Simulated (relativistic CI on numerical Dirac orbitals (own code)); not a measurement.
## Slater and spin-orbit integrals, Ac LXX

These numbers are calculated, not measured: Dirac-Coulomb-Breit CI, orbitals from a KLI potential per configuration, a model potential for QED, unscaled Slater integrals (own radial code, finite nucleus).

Slater integrals F^k, G^k are unscaled and averaged over j, outside the closed core [Ne]; ζ comes from projecting the Hamiltonian with its Breit term on Σ l·s of the shell.

- 3s²3p⁶3d²: F^2(3d,3d) = 772790, F^4(3d,3d) = 499920, ζ(3d) = 579760 cm⁻¹; <r>(3d) = 0.1326, <r^2>(3d) = 0.02032 (bohr units).
- 3s²3p⁵3d³: ζ(3p) = 4.5124e+06, F^2(3d,3d) = 772050, F^4(3d,3d) = 499420, F^2(3p,3d) = 664560, G^1(3p,3d) = 698000, G^3(3p,3d) = 467990, ζ(3d) = 576310 cm⁻¹; <r>(3p) = 0.1473, <r^2>(3p) = 0.02528, <r>(3d) = 0.1327, <r^2>(3d) = 0.02036 (bohr units).
- 3s3p⁶3d³: F^2(3d,3d) = 771820, F^4(3d,3d) = 499270, G^2(3s,3d) = 556160, ζ(3d) = 578440 cm⁻¹; <r>(3s) = 0.147, <r^2>(3s) = 0.02482, <r>(3d) = 0.1327, <r^2>(3d) = 0.02037 (bohr units).

Q: Give the Racah parameters of the d shell in 3s²3p⁶3d².

A: B = F²/49 − 5F⁴/441 = 10103 cm⁻¹ and C = 35F⁴/441 = 39676 cm⁻¹.

Averages of the first 10 configurations, taken without configuration mixing, which lowers the lowest level and can move excited configurations by several eV; other configurations of the list can lie among them:

| Configuration | Parity | States | Average energy above the lowest level (eV) |
| --- | --- | --- | --- |
| 3s²3p⁶3d² | even | 45 | 223.6 |
| 3s²3p⁵3d³ | odd | 720 | 975.8 |
| 3s3p⁶3d³ | even | 240 | 1837.6 |
| 3s²3p⁶3d4s | even | 20 | 3324.2 |
| 3s²3p⁶3d4p | odd | 60 | 3656.7 |
| 3s²3p⁶3d4d | even | 100 | 3961.4 |
| 3s²3p⁵3d²4s | odd | 540 | 4063.4 |
| 3s²3p⁶3d4f | odd | 140 | 4143.8 |
| 3s²3p⁵3d²4p | even | 1620 | 4396.4 |
| 3s²3p⁵3d²4d | odd | 2700 | 4700.2 |

Timing: the run behind this took 1.1 s of wall time on one thread of Arm Neoverse V1. The host was shared, so the time is rough.
